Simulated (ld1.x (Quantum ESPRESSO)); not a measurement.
**Scattering properties, TM potential for Sn (Z = 50)**

tin, norm-conserving Troullier–Martins (Kleinman–Bylander form), made with ld1.x (Quantum ESPRESSO) 7.5 (PBE, scalar-relativistic). Core [Kr], reference 4d10 5s2 5p1 (charge +1). Waves: 5s (bound): rc 1.50 bohr; 5p (bound): rc 2.30 bohr; 4d (bound): rc 0.95 bohr. Local part: the d channel. Core correction: a·sin(br)/r model core inside 0.45 bohr.

The phase is arctan(r·u′/u) with u = r·R(r), unwrapped; energies in Ry, scanned from -4 to 5 Ry. A pole is an energy at which the radial function vanishes at the test radius. The pseudo phase is shifted by a multiple of π to meet the all-electron one at the reference energy, and phase errors are pseudo minus all-electron; the curves can meet again beyond the range given. Levels narrower than the energy grid can be missing from the lists of poles.

Task: For each channel, where are the poles, and over which energies does the pseudopotential scatter like the atom?

Result:

```
channel  radius (bohr)  reference energy (Ry)  poles, all-electron  poles, pseudo  unbroken range about the reference energy with phases within 0.05 rad  phase error 1 Ry above the reference energy (rad)
      s           2.51                  -1.31                 0.33     0.26, 4.49                                                              below 1.7                                             -0.004
      p           2.51                  -0.75                 1.68           1.56                                                              below 3.2                                             -0.005
      d           2.51                  -2.48          -2.39, 4.11    -2.39, 4.09                                                        the whole range                                             -0.000
```

Note: ghost states, extra bound levels that the all-electron valence spectrum of the same l lacks: s at -162.4 eV, p at -82.9 eV. A true bound ghost makes a file unfit for plane-wave use.

Phases in the d channel:

```json
{"E (Ry)": "-4.00", "all-electron": "1.342", "pseudo": "1.342"}
{"E (Ry)": "-3.76", "all-electron": "1.330", "pseudo": "1.330"}
{"E (Ry)": "-3.52", "all-electron": "1.314", "pseudo": "1.314"}
{"E (Ry)": "-3.28", "all-electron": "1.292", "pseudo": "1.291"}
{"E (Ry)": "-3.04", "all-electron": "1.253", "pseudo": "1.253"}
{"E (Ry)": "-2.80", "all-electron": "1.153", "pseudo": "1.153"}
{"E (Ry)": "-2.56", "all-electron": "-0.242", "pseudo": "-0.242"}
{"E (Ry)": "-2.32", "all-electron": "-1.645", "pseudo": "-1.645"}
{"E (Ry)": "-2.08", "all-electron": "-1.749", "pseudo": "-1.749"}
{"E (Ry)": "-1.84", "all-electron": "-1.795", "pseudo": "-1.795"}
{"E (Ry)": "-1.60", "all-electron": "-1.828", "pseudo": "-1.829"}
{"E (Ry)": "-1.36", "all-electron": "-1.859", "pseudo": "-1.859"}
{"E (Ry)": "-1.12", "all-electron": "-1.891", "pseudo": "-1.891"}
{"E (Ry)": "-0.88", "all-electron": "-1.927", "pseudo": "-1.928"}
{"E (Ry)": "-0.64", "all-electron": "-1.971", "pseudo": "-1.972"}
{"E (Ry)": "-0.40", "all-electron": "-2.027", "pseudo": "-2.027"}
{"E (Ry)": "-0.16", "all-electron": "-2.101", "pseudo": "-2.102"}
{"E (Ry)": "0.08", "all-electron": "-2.205", "pseudo": "-2.206"}
{"E (Ry)": "0.32", "all-electron": "-2.361", "pseudo": "-2.363"}
{"E (Ry)": "0.56", "all-electron": "-2.605", "pseudo": "-2.608"}
{"E (Ry)": "0.80", "all-electron": "-2.978", "pseudo": "-2.984"}
{"E (Ry)": "1.04", "all-electron": "-3.440", "pseudo": "-3.448"}
{"E (Ry)": "1.28", "all-electron": "-3.838", "pseudo": "-3.844"}
{"E (Ry)": "1.52", "all-electron": "-4.104", "pseudo": "-4.109"}
{"E (Ry)": "1.76", "all-electron": "-4.273", "pseudo": "-4.276"}
{"E (Ry)": "2.00", "all-electron": "-4.385", "pseudo": "-4.387"}
{"E (Ry)": "2.24", "all-electron": "-4.463", "pseudo": "-4.465"}
{"E (Ry)": "2.48", "all-electron": "-4.521", "pseudo": "-4.523"}
{"E (Ry)": "2.72", "all-electron": "-4.566", "pseudo": "-4.567"}
{"E (Ry)": "2.96", "all-electron": "-4.601", "pseudo": "-4.603"}
{"E (Ry)": "3.20", "all-electron": "-4.631", "pseudo": "-4.633"}
{"E (Ry)": "3.44", "all-electron": "-4.656", "pseudo": "-4.658"}
{"E (Ry)": "3.68", "all-electron": "-4.678", "pseudo": "-4.680"}
{"E (Ry)": "3.92", "all-electron": "-4.698", "pseudo": "-4.700"}
{"E (Ry)": "4.16", "all-electron": "-4.716", "pseudo": "-4.718"}
{"E (Ry)": "4.40", "all-electron": "-4.733", "pseudo": "-4.735"}
{"E (Ry)": "4.64", "all-electron": "-4.749", "pseudo": "-4.751"}
{"E (Ry)": "4.88", "all-electron": "-4.765", "pseudo": "-4.768"}
```

The calculation behind this took 1.3 s on one thread (processor not recorded).
